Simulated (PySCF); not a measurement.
Vertical excitations of a molecule C2H4F2OSi from TDA-ωB97X/def2-SVPD (PySCF), as energy in eV (oscillator strength): 3.44 (0.001), 7.65 (0.025), 7.68 (0.006), 7.86 (0.022), 7.95 (0.004), 8.04 (0.001), 8.30 (0.001), 8.41 (0.523), 8.71 (0.001), 9.08 (0.047). Lowest triplet (TDA): 2.77 eV. The structure is a stationary point at B3LYP-D3(BJ)/def2-SVP. Other conformers were not sampled.

Task: Which structure fits?
A) O=C([SiH3])C(F)F
B) C=C[Si](O)(F)F
C) FC1(F)CO[SiH2]1
D) C=C(F)[Si@@H](O)F

Result: A, O=C([SiH3])C(F)F
